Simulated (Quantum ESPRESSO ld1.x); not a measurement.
Results of a calculation; reference values are marked as such.
Ac9+, configuration [Hg] (the NIST ground configuration). Code: ld1.x of Quantum ESPRESSO 7.5. Model: scalar-relativistic Kohn-Sham, revPBE, spin-unpolarised, spherical densities, point nucleus.

Unscreened Slater integrals over Kohn-Sham orbitals (hartree). Empty in this configuration: 5f, 6d, 6p, 7s.

integral,value
"F0(7s,7s)",0.34687
"F0(7s,6d)",0.38057
"G2(7s,6d)",0.10737
"F0(7s,5f)",0.42240
"G3(7s,5f)",0.038467
"F0(7s,6p)",0.40101
"G1(7s,6p)",0.048928
"F0(7s,6s)",0.41304
"G0(7s,6s)",0.027665
"F0(6d,6d)",0.44066
"F2(6d,6d)",0.24110
"F4(6d,6d)",0.16744
"F0(6d,5f)",0.51145
"F2(6d,5f)",0.21079
"F4(6d,5f)",0.12247
"G1(6d,5f)",0.10824
"G3(6d,5f)",0.092501
"G5(6d,5f)",0.073762
"F0(6d,6p)",0.47832
"F2(6d,6p)",0.24893
"G1(6d,6p)",0.28067
"G3(6d,6p)",0.18133
"F0(6d,6s)",0.49829
"G2(6d,6s)",0.16057
"F0(5f,5f)",0.69303
"F2(5f,5f)",0.36037
"F4(5f,5f)",0.23942
"F6(5f,5f)",0.17708
"F0(5f,6p)",0.58976
"F2(5f,6p)",0.28185
"G2(5f,6p)",0.18604
"G4(5f,6p)",0.14182
"F0(5f,6s)",0.64445
"G3(5f,6s)",0.21671
"F0(6p,6p)",0.53561
"F2(6p,6p)",0.29572
"F0(6p,6s)",0.56888
"G1(6p,6s)",0.36623
"F0(6s,6s)",0.61365

The run behind this took 1.8 s of wall time on one thread (processor not recorded).
